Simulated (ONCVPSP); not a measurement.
Logarithmic derivatives: scandium, ONCV

ONCVPSP 4.0.1 input, shortened (lines: element, Z, core and valence counts, functional; n l f; lmax; l rc ep ncon nbas qcut; lloc lpopt rc5 dvloc0; l nproj debl; icmod fcfact rcfact), PBEsol, scalar-relativistic:

```
  Sc 21.00    5    2  -116133      upf
    1    0    2.00
    2    0    2.00
    2    1    6.00
    3    0    2.00
    3    1    6.00
    3    2    1.00
    4    0    2.00
    2
    0    2.95    0.00    4    8    2.60
    1    2.60    0.05    4    9    3.80
    2    1.85    0.00    4    8    9.00
    4    5    1.45    0.00
    0    1    3.60
    1    2    2.80
    2    2    2.80
    1    0.45    0.00
```

The phase is arctan(r·R′/R) of the radial function R(r), unwrapped; energies in Ha, scanned from -2 to 5 Ha. A pole is an energy at which the radial function vanishes at the test radius. The pseudo phase is shifted by a multiple of π to meet the all-electron one at the reference energy, and phase errors are pseudo minus all-electron; the curves can meet again beyond the range given. Levels narrower than the energy grid can be missing from the lists of poles.

```json
{"channel": "s", "radius (bohr)": "3.00", "reference energy (Ha)": "-0.15", "poles, all-electron": "0.74, 3.99", "poles, pseudo": "0.65, 2.58", "unbroken range about the reference energy with phases within 0.05 rad": "-2.0 to 0.9", "phase error 1 Ha above the reference energy (rad)": "-0.048"}
{"channel": "p", "radius (bohr)": "2.64", "reference energy (Ha)": "0.05", "poles, all-electron": "-1.19, 1.72", "poles, pseudo": "1.57", "unbroken range about the reference energy with phases within 0.05 rad": "-0.7 to 3.1", "phase error 1 Ha above the reference energy (rad)": "-0.029"}
{"channel": "d", "radius (bohr)": "1.88", "reference energy (Ha)": "-0.12", "poles, all-electron": "0.48", "poles, pseudo": "0.48", "unbroken range about the reference energy with phases within 0.05 rad": "the whole range", "phase error 1 Ha above the reference energy (rad)": "+0.001"}
```

Note: ghosts flagged at negative energy: s at -59.6 eV; GHOST(+) flagged for p at 77.4 eV. A true bound ghost makes a file unfit for plane-wave use.

Phases in the p channel:

| E (Ha) | all-electron | pseudo |
| --- | --- | --- |
| -1.98 | 1.297 | -1.804 |
| -1.80 | 1.267 | -1.817 |
| -1.62 | 1.218 | -1.834 |
| -1.44 | 1.089 | -1.853 |
| -1.26 | -1.028 | -1.877 |
| -1.08 | -1.756 | -1.908 |
| -0.90 | -1.866 | -1.948 |
| -0.72 | -1.948 | -2.002 |
| -0.54 | -2.043 | -2.082 |
| -0.36 | -2.181 | -2.207 |
| -0.18 | -2.413 | -2.426 |
| 0.00 | -2.837 | -2.838 |
| 0.18 | -3.463 | -3.470 |
| 0.36 | -3.966 | -3.990 |
| 0.54 | -4.245 | -4.274 |
| 0.72 | -4.402 | -4.433 |
| 0.90 | -4.501 | -4.530 |
| 1.08 | -4.569 | -4.598 |
| 1.26 | -4.619 | -4.648 |
| 1.44 | -4.660 | -4.688 |
| 1.62 | -4.695 | -4.722 |
| 1.80 | -4.727 | -4.753 |
| 1.98 | -4.758 | -4.783 |
| 2.16 | -4.789 | -4.814 |
| 2.34 | -4.824 | -4.847 |
| 2.52 | -4.866 | -4.885 |
| 2.70 | -4.920 | -4.933 |
| 2.88 | -5.000 | -4.997 |
| 3.06 | -5.132 | -5.092 |
| 3.24 | -5.405 | -5.253 |
| 3.42 | -6.059 | -5.575 |
| 3.60 | -6.918 | -6.228 |
| 3.78 | -7.328 | -6.936 |
| 3.96 | -7.506 | -7.303 |
| 4.14 | -7.602 | -7.482 |
| 4.32 | -7.662 | -7.583 |
| 4.50 | -7.703 | -7.649 |
| 4.68 | -7.734 | -7.695 |
| 4.86 | -7.759 | -7.729 |

Timing: the ONCVPSP run behind this took 3.1 s (wall time) on one thread (processor not recorded).
